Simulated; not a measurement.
Neutral flerovium, configuration [Rn] 5f14 6d8 7s2 7p4 (a chosen configuration; the ground configuration is not known).

All-electron calculation, scalar-relativistic Kohn-Sham, SCAN, spin-polarised, spherical densities, finite nucleus; open shells are filled with parallel spins first (spin-orbit coupling, left out, can overturn this in heavy ions); meta-GGA in the generalised Kohn-Sham scheme; Fermi nuclear charge, rms radius 6.1 fm (estimated from 0.836 A^(1/3) + 0.57 fm). Program: a radial shooting solver on a logarithmic mesh with Libxc functionals.

Energy parts (Ry):
part                        energy
total                  -98474.1859
kinetic                132488.9535
electron-nucleus      -264288.9571
Hartree                 34739.1010
exchange-correlation    -1413.2833

Orbitals (lengths in bohr, moments of r in powers of bohr; <r^-3> diverges for s and p1/2):
orbital  occ.  eigenvalue (Ry)      <r^4>  <r^-3>      <r^2>   <1/r>
1s up       1        -14848.74  5.537e-08       -  0.0001318   196.4
1s down     1        -14848.74  5.537e-08       -  0.0001318   196.4
2s up       1        -3054.603  6.638e-06       -   0.001909   46.37
2s down     1        -3054.596  6.638e-06       -   0.001909   46.37
2p up       3        -2263.699  8.420e-06  126900   0.002034   32.17
2p down     3        -2263.692  8.420e-06  126900   0.002034   32.17
3s up       1        -824.3791  0.0002375       -    0.01248   16.42
3s down     1        -824.3747  0.0002375       -    0.01248   16.42
3p up       3        -613.5611  0.0003651   33690    0.01525   12.61
3p down     3        -613.5560  0.0003651   33690    0.01525   12.61
3d up       5        -490.0949  0.0002979    2865    0.01311   11.29
3d down     5        -490.0877  0.0002979    2865    0.01311   11.29
4s up       1        -238.9549   0.004421       -    0.05572   7.148
4s down     1        -238.9439   0.004421       -    0.05573   7.148
4p up       3        -170.7434   0.007364    9867    0.07143   5.749
4p down     3        -170.7358   0.007363    9866    0.07143   5.749
4d up       5        -123.6098   0.009010   794.3    0.07727   5.125
4d down     5        -123.6003   0.009009   794.2    0.07727   5.125
4f up       7        -80.61393   0.008115   186.0    0.06962   4.753
4f down     7        -80.60368   0.008114   186.0    0.06961   4.753
5s up       1        -63.73309    0.06336       -     0.2142   3.381
5s down     1        -63.70858    0.06341       -     0.2143   3.381
5p up       3        -41.03420     0.1168    2840     0.2889   2.750
5p down     3        -41.02050     0.1168    2837     0.2890   2.749
5d up       5        -23.70074     0.1975   204.8     0.3685   2.356
5d down     5        -23.68853     0.1969   204.7     0.3681   2.356
6s up       1        -12.54602      1.057       -     0.8721   1.553
6s down     1        -12.46362      1.051       -     0.8688   1.559
5f up       7         -7.94377     0.4454   35.99     0.5222   1.928
5f down     7         -7.91633     0.4405   36.10     0.5198   1.931
6p up       3         -6.35544      2.598   586.8      1.350   1.195
6p down     3         -6.24285      2.631   588.2      1.355   1.195
6d up       5         -1.80313      10.10   28.21      2.505  0.8704
6d down     3         -1.70500      10.17   27.89      2.519  0.8669
7s up       1         -1.49626      36.96       -      4.959  0.6145
7s down     1         -1.43987      34.17       -      4.783  0.6253
7p up       3         -0.44132      178.6   58.85      10.61  0.4084
7p down     1         -0.32650      216.0   61.16      11.32  0.4055

The highest occupied level is 7p down at -4.442 eV. The electron density at the nucleus is 4.885e+07 e/bohr^3 (large components only). The density falls to 0.001 e/bohr^3 at r = 4.94 bohr. Summed over all electrons, <r^2> = 98.52 bohr^2, which gives a Langevin (diamagnetic) susceptibility term of -78 x 10^-6 cm^3/mol.

Run on one thread of a shared host, so times are rough (Arm Neoverse N1): 0.66 s of CPU time, 0.66 s wall, 19 iterations on 2440 mesh points.
